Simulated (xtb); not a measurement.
xtb input (GFN1-xTB):

```bash
xtb mol.xyz --gfn 1 --sp --chrg 1 --uhf 0
```
mol.xyz:
```
4

Sn    -0.02797399    -0.02575360     0.03654894
O      1.39170360     0.33420287    -1.15405831
O     -1.48279100    -0.13502874     1.07454956
H      2.12739847    -0.30571300    -1.19137685
```

Output:

```
           -------------------------------------------------
          |                Calculation Setup                |
           -------------------------------------------------

           -------------------------------------------------
          |                 G F N 1 - x T B                 |
           -------------------------------------------------

        Reference                      10.1021/acs.jctc.7b00118
      * Hamiltonian:
        H0-scaling (s, p, d)           1.850000    2.250000    2.000000
        zeta-weighting                 0.000000
      * Dispersion:
        s8                             2.400000
        a1                             0.630000
        a2                             5.000000
        s9                             0.000000
      * Repulsion:
        kExp                           1.500000
        rExp                           1.000000
      * Coulomb:
        alpha                          2.000000
        third order                    atomic
        anisotropic                    false
      * Halogen bond correction:
        rad-scale                      1.300000
        damping                        0.440000

          ...................................................
          :                      SETUP                      :
          :.................................................:
          :  # basis functions                  20          :
          :  # atomic orbitals                  19          :
          :  # shells                            9          :
          :  # electrons                        16          :
          :  # halogen bonds                     0          :
          :  max. iterations                   250          :
          :  Hamiltonian                  GFN1-xTB          :
          :  restarted?                      false          :
          :  GBSA solvation                  false          :
          :  PC potential                    false          :
          :  electronic temp.          300.0000000     K    :
          :  accuracy                    1.0000000          :
          :  -> integral cutoff          0.2500000E+02      :
          :  -> integral neglect         0.1000000E-07      :
          :  -> SCF convergence          0.1000000E-05 Eh   :
          :  -> wf. convergence          0.2000000E-04 e    :
          :  Broyden damping             0.4000000          :
          :  net charge                          1          :
          :  unpaired electrons                  0          :
          ...................................................

 iter      E             dE          RMSdq      gap      omega  full diag
   1    -11.7894009 -0.117894E+02  0.561E+00    2.61       0.0  T
   2    -11.8011505 -0.117496E-01  0.365E+00    2.55       1.0  T
   3    -11.7561489  0.450015E-01  0.239E+00    2.47       1.0  T
   4    -11.7883992 -0.322502E-01  0.132E+00    2.42       1.0  T
   5    -11.8030921 -0.146930E-01  0.891E-02    2.61       1.0  T
   6    -11.8030961 -0.399965E-05  0.568E-02    2.63       1.0  T
   7    -11.8031227 -0.265823E-04  0.140E-02    2.62       3.6  T
   8    -11.8031239 -0.120622E-05  0.581E-03    2.62       8.6  T
   9    -11.8031242 -0.242062E-06  0.113E-04    2.62     444.2  T
  10    -11.8031242 -0.109276E-09  0.397E-06    2.62   12609.9  T

   *** convergence criteria satisfied after 10 iterations ***

         #    Occupation            Energy/Eh            Energy/eV
      -------------------------------------------------------------
         1        2.0000           -1.2433392             -33.8330
         2        2.0000           -1.0502184             -28.5779
         3        2.0000           -0.9959347             -27.1008
         4        2.0000           -0.8870923             -24.1390
         5        2.0000           -0.8314107             -22.6238
         6        2.0000           -0.8309550             -22.6114
         7        2.0000           -0.8164026             -22.2154
         8        2.0000           -0.8163768             -22.2147 (HOMO)
         9                         -0.7200520             -19.5936 (LUMO)
        10                         -0.4901495             -13.3376
        11                         -0.4845740             -13.1859
        12                         -0.3715283             -10.1098
        13                         -0.3679182             -10.0116
       ...                                ...                  ...
        19                          0.4702353              12.7958
      -------------------------------------------------------------
                  HL-Gap            0.0963248 Eh            2.6211 eV
             Fermi-level           -0.7682144 Eh          -20.9042 eV

 SCC (total)                   0 d,  0 h,  0 min,  0.002 sec
 SCC setup                      ...        0 min,  0.000 sec (  2.600%)
 Dispersion                     ...        0 min,  0.000 sec (  1.144%)
 classical contributions        ...        0 min,  0.000 sec (  0.479%)
 integral evaluation            ...        0 min,  0.000 sec ( 25.081%)
 iterations                     ...        0 min,  0.001 sec ( 36.664%)
 molecular gradient             ...        0 min,  0.001 sec ( 30.394%)
 printout                       ...        0 min,  0.000 sec (  3.411%)

         :::::::::::::::::::::::::::::::::::::::::::::::::::::
         ::                     SUMMARY                     ::
         :::::::::::::::::::::::::::::::::::::::::::::::::::::
         :: total energy             -11.770287176473 Eh    ::
         :: gradient norm              0.023667046540 Eh/a0 ::
         :: HOMO-LUMO gap              2.621132093446 eV    ::
         ::.................................................::
         :: SCC energy               -11.803124165067 Eh    ::
         :: -> electrostatic           0.163612067665 Eh    ::
         :: repulsion energy           0.033577900593 Eh    ::
         :: dispersion energy         -0.000740911999 Eh    ::
         :: halogen bond corr.         0.000000000000 Eh    ::
         :: add. restraining           0.000000000000 Eh    ::
         :: total charge               1.000000000000 e     ::
         :::::::::::::::::::::::::::::::::::::::::::::::::::::

           -------------------------------------------------
          |                Property Printout                |
           -------------------------------------------------

    * Orbital Energies and Occupations

         #    Occupation            Energy/Eh            Energy/eV
      -------------------------------------------------------------
         1        2.0000           -1.2433392             -33.8330
         2        2.0000           -1.0502184             -28.5779
         3        2.0000           -0.9959347             -27.1008
         4        2.0000           -0.8870923             -24.1390
         5        2.0000           -0.8314107             -22.6238
         6        2.0000           -0.8309550             -22.6114
         7        2.0000           -0.8164026             -22.2154
         8        2.0000           -0.8163768             -22.2147 (HOMO)
         9                         -0.7200520             -19.5936 (LUMO)
        10                         -0.4901495             -13.3376
        11                         -0.4845740             -13.1859
        12                         -0.3715283             -10.1098
        13                         -0.3679182             -10.0116
        14                         -0.3597201              -9.7885
        15                         -0.2052411              -5.5849
        16                         -0.2022204              -5.5027
        17                          0.0754008               2.0518
Note: The following floating-point exceptions are signalling: IEEE_DENORMAL
normal termination of xtb
        18                          0.1743350               4.7439
        19                          0.4702353              12.7958
      -------------------------------------------------------------
                  HL-Gap            0.0963248 Eh            2.6211 eV
             Fermi-level           -0.7682144 Eh          -20.9042 eV

  Mulliken/CM5 charges         n(s)   n(p)   n(d)
     1Sn    1.16129  1.29018   1.825  0.634  0.380
     2O    -0.39528 -0.61563   1.753  4.643  0.000
     3O    -0.21371 -0.28958   1.809  4.405  0.000
     4H     0.44770  0.61503   0.552  0.000  0.000

Wiberg/Mayer (AO) data.
largest (>0.10) Wiberg bond orders for each atom

 ---------------------------------------------------------------------------
     #   Z sym  total        # sym  WBO       # sym  WBO       # sym  WBO
 ---------------------------------------------------------------------------
     1  50 Sn   2.105 --     3 O    1.244     2 O    0.857
     2   8 O    2.212 --     1 Sn   0.857     4 H    0.788     3 O    0.568
     3   8 O    1.817 --     1 Sn   1.244     2 O    0.568
     4   1 H    0.798 --     2 O    0.788
 ---------------------------------------------------------------------------

Topologies differ in total number of bonds
Writing topology from bond orders to xtbtopo.mol

 dipole moment from electron density (au)
     X       Y       Z
   1.8773  -0.7219  -0.7342  total (Debye):    5.442

           -------------------------------------------------
          | TOTAL ENERGY              -11.770287176473 Eh   |
          | GRADIENT NORM               0.023667046540 Eh/α |
          | HOMO-LUMO GAP               2.621132093446 eV   |
           -------------------------------------------------

------------------------------------------------------------------------
------------------------------------------------------------------------
 total:
 SCF:
```

It need not be the lowest isomer of its formula.
